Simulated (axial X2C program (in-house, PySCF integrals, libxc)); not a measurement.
## Which molecule has these constants?

Calculated with an axial X2C code built on PySCF integrals, spin-free (one-electron X2C) or two-component (2c: spin–orbit coupling with atomic mean-field Coulomb and Gaunt terms, which also bring small scalar terms), in Dyall basis sets with cores contracted in-house; open shells are unrestricted.

A two-component PBE0 calculation in a Dyall 3-zeta basis gave Re = 2.317 Å, ωe = 1012.5 cm⁻¹, De = 2.27 eV, Ω = 0.

Question: Which molecule is it?
A. CsH⁻
B. BaH⁻
C. PbH⁻
D. HAt⁻
E. BiH⁻

Answer: B. The others have HAt⁻ 2.319 Å and 576.6 cm⁻¹ (Ω = 1/2); BiH⁻ 1.841 Å and 1539.1 cm⁻¹ (Ω = 3/2); PbH⁻ 1.899 Å and 1330.7 cm⁻¹ (Ω = 0); CsH⁻ 2.617 Å and 726.1 cm⁻¹ (Ω = 1/2).

Each entry is the lowest single determinant of a limited PBE0 search at one distance. De goes to single-determinant-based atoms at the same level (for ions the charge split of lowest energy) and is withheld (n/a) where an atom does not fit its ground term or J level. Main or longest-lived isotopes. One determinant is a doubtful description, or other states lie close, for BaH⁻, PbH⁻, CsH⁻; these need not be ground states, and all values refer to the states named. With several unpaired electrons the Ω given is that of one determinant, not necessarily of the lowest component. The functionals have no current term, which raises determinants with orbital currents.

Timing: 5 timed runs behind this (inputs of 2 atoms) took 6.7 to 14 s of wall time each (median 8.2 s), on one thread of various Arm Neoverse and Intel Xeon processors. The hosts were shared, so the times are rough.
